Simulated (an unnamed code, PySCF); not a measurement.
Reaction (SMILES): [F][Cs] -> [F][Cs] as doublet, charge +1 + e-

Wanted: adiabatic ionisation energy (0 K, with zero-point energies), in eV. Set-up: def2 sets with scalar-relativistic core potentials past Kr; open shells spin-unrestricted; spin-orbit terms left out. Ab initio and DFT rows: single points at B3LYP-D3(BJ) geometries (unnamed code), with unscaled harmonic terms from B3LYP/6-31G* (LANL2DZ past Ar) at its own minima. The spin state of an ion or metal species was assumed, not searched.

```tsv
species	coefficient	E at BP86/def2-SVP (PySCF), Eh	E at wB97X-V/def2-TZVPD (unnamed code), Eh	zero-point energy, kcal/mol
[F][Cs]	-1	-120.00275	-120.05341	0.45
[F][Cs] as doublet, charge +1	+1	-119.67765	-119.72560	0.07
```

 1 Eh = 27.2114 eV and 1 eV = 23.0605 kcal/mol.

Task: Compute it at each level from the table.

Result: 
- BP86/def2-SVP: the sum of coefficient times E is 0.32510 Eh, or 8.846 eV; the thermal terms add -0.016. Result: 8.83 eV.
- wB97X-V/def2-TZVPD: the sum of coefficient times E is 0.32781 Eh, or 8.920 eV; the thermal terms add -0.016. Result: 8.90 eV.
